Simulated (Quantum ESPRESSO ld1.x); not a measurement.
Input file for ld1.x (Quantum ESPRESSO 7.5):

```
 &input
    atom='Cf',
    iswitch=1,
    rel=1,
    dft='REVPBE',
    config='[Ar] 3d2',
    verbosity='high',
    prefix='ld1',
    max_out_wfc=37,
    file_charge='ld1.rho',
 /
```

Command: `OMP_NUM_THREADS=1 ld1.x < ld1.in > ld1.out`

It prints (banner and zero overlaps left out):

```
     Program LD1 v.7.5 starts

     --------------------------- All-electron run ----------------------------

     scalar relativistic calculation

     atomic number is 98.00
     dft =REVPBE   lsd =0 sic =0 latt =0  beta=0.20 tr2=1.0E-14
     Exchange-correlation= REVPBE
                           (   1   4   4   4   0   0   0)
     mesh =2149 r(mesh) =  99.38811 a.u. xmin = -8.00 dx = 0.00800
     1 Ry =  13.60569312 eV, c = 137.03599908

     n l     nl                  e(Ry)          e(Ha)          e(eV)
     1 0     1S 1( 2.00)  -10482.614417400   -5241.307208700-142623.2348898
     2 0     2S 1( 2.00)   -2399.903672397   -1199.951836199 -32652.3528914
     2 1     2P 1( 6.00)   -2035.705680631   -1017.852840315 -27697.1867794
     3 0     3S 1( 2.00)    -927.247597479    -463.623798739 -12615.8462603
     3 1     3P 1( 6.00)    -824.088527588    -412.044263794 -11212.2956125
     3 2     3D 1( 2.00)    -756.308499414    -378.154249707 -10290.1013493

     final scf error:  4.7E-16 reached in  34 iterations

     Etot =  -51022.048825 Ry,  -25511.024413 Ha, -694190.338820 eV

     Ekin =   64743.687973 Ry,   32371.843987 Ha,  880882.750216 eV
     Encl = -120105.228565 Ry,  -60052.614283 Ha,-1634114.882328 eV
     Eh   =    4892.944243 Ry,    2446.472122 Ha,   66571.897845 eV
     Exc  =    -553.452476 Ry,    -276.726238 Ha,   -7530.104552 eV
```

Run on one thread of a shared host, so times are rough (Intel(R) Xeon(R) Processor @ 2.60GHz): 0.64 s of CPU time, 0.69 s wall, 34 iterations on 2149 mesh points.
